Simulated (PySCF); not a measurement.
Core binding energy against partial charge

C3H3F3OP2.
Z-matrix (Å and degrees, PBE0-D3(BJ)/def2-SVP geometry), rows numbered from 1:
```
C 
C   1  1.4985
O   2  1.1979  1  125.22
P   2  1.9145  1  115.91  3  -173.06
P   4  2.0235  2  107.33  1  -103.03
C   5  1.9143  4  106.68  2     2.16
F   6  1.3339  5  108.00  4   166.03
F   6  1.3391  5  114.00  4    47.19
F   6  1.3274  5  111.73  4   -75.32
H   1  1.0988  2  110.60  3  -134.09
H   1  1.1024  2  108.81  3   107.65
H   1  1.0987  2  109.46  3   -11.95
```

Binding energies: PySCF 2.14.0, delta-SCF UKS SCAN, pcX-2 on the ionised atom, pcseg-1 elsewhere, spin-free X2C. Charges: PBE0/pcSseg-1 ground-state density, for the ionised atom.

```json
{"atom": "C1", "environment": "methyl carbon next to a carbonyl", "C 1s (eV)": "291.48", "Mulliken (e)": "-0.259", "IAO (e)": "-0.467", "Hirshfeld (e)": "-0.124", "ESP (e)": "-0.668"}
{"atom": "C2", "environment": "carbonyl carbon", "C 1s (eV)": "293.64", "Mulliken (e)": "-0.018", "IAO (e)": "+0.243", "Hirshfeld (e)": "+0.119", "ESP (e)": "+0.696"}
{"atom": "C6", "environment": "CF3 carbon", "C 1s (eV)": "297.74", "Mulliken (e)": "+0.564", "IAO (e)": "+0.634", "Hirshfeld (e)": "+0.203", "ESP (e)": "+0.701"}
```

Task: Give the correlation coefficient and slope of binding energy on charge for each scheme.

Result: Mulliken: r = 1.00, slope 7.5 eV per e; IAO: r = 0.94, slope 5.4 eV per e; Hirshfeld: r = 0.90, slope 16.9 eV per e; ESP: r = 0.77, slope 3.1 eV per e. Mulliken charges have the highest r, on only 3 points.

Task: The point-charge model writes a binding energy as kq + V + constant, with V the potential of the other atoms' charges at the site. What does it give with the Hirshfeld charges?

Result: V = Σ 14.40 eV Å × q/r over all other atoms: +2.37 eV at C1, -2.06 eV at C2, -2.44 eV at C6. Fitting binding energy − V to q gives k = 32.4 eV per e and leaves an rms residual of 0.75 eV, against 1.13 eV for the fit on q alone. The model has no term for differences in relaxation between sites.

Geometry: PBE0-D3(BJ)/def2-SVP, one conformer, isolated molecule.

Cost: of two timed runs behind this (inputs of 12 atoms), the shorter took 28 s of wall time and the longer 96 s, on one thread of Arm Neoverse V2. Of these: PBE0/pcSseg-1 NMR shielding, 28 s. The hosts were shared with other jobs.
